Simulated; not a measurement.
(1) Predict a relaxed structure of Cu(AsMe3)H (C3H10AsCu), charge 0, singlet, at PBE-D4/def2-SVP.

Answers

(1) 
```xyz
15

Cu   -2.422   -1.029    0.679
As   -0.368   -0.153    0.101
C     0.166    1.541    0.942
C     1.215   -1.254    0.479
C    -0.062    0.276   -1.792
H     1.168    1.855    0.591
H     0.180    1.410    2.041
H    -0.578    2.321    0.690
H     1.259   -1.464    1.565
H     1.124   -2.216   -0.062
H     2.140   -0.734    0.162
H    -0.188   -0.642   -2.396
H    -0.813    1.020   -2.122
H     0.957    0.684   -1.942
H    -3.776   -1.615    1.065
```
Point group C3v (tolerance 0.1 Å). The metal has 2 neighbours: As 2.31 Å, H 1.52 Å. This is one stationary point.

The relaxation made no stability test and no search for a lower SCF solution.

Timing: the PBE-D4/def2-SVP relaxation behind this (15 atoms in its input) needed 6.5 s on 4 threads of Intel Xeon at 2.6 GHz. The host was shared with other jobs. The program was a development build.
